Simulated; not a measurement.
Method: scalar-relativistic Kohn-Sham, exchange-only LDA, spin-polarised, spherical densities, finite nucleus; open shells are filled with parallel spins first (spin-orbit coupling, left out, can overturn this in heavy ions); Fermi nuclear charge, rms radius of each element as measured or else 0.836 A^(1/3) + 0.57 fm; computed with a radial shooting solver on a logarithmic mesh with Libxc functionals. Response by self-consistent Sternheimer equations with the Hartree and adiabatic exchange-only LDA kernel, the relativistic mass of each level held fixed and spin-orbit coupling left out. For heavy and open-shell atoms this level of theory can miss by tens of per cent. Rank Sc3+, Pd, Sn+, No, As+, Cu3+, Tm+, Xe, Pr (NIST ground configurations) by static dipole polarisability, largest first.

Answer. Pr 218.9, No 112.6, Tm+ 61.00, Pd 35.02, Xe 30.69, Sn+ 27.70, As+ 17.28, Sc3+ 2.189, Cu3+ 1.744 bohr^3.

Cost: 9 timed runs behind this took 0.36 to 3.1 s of wall time each (median 1.1 s), on one thread (processor not recorded).
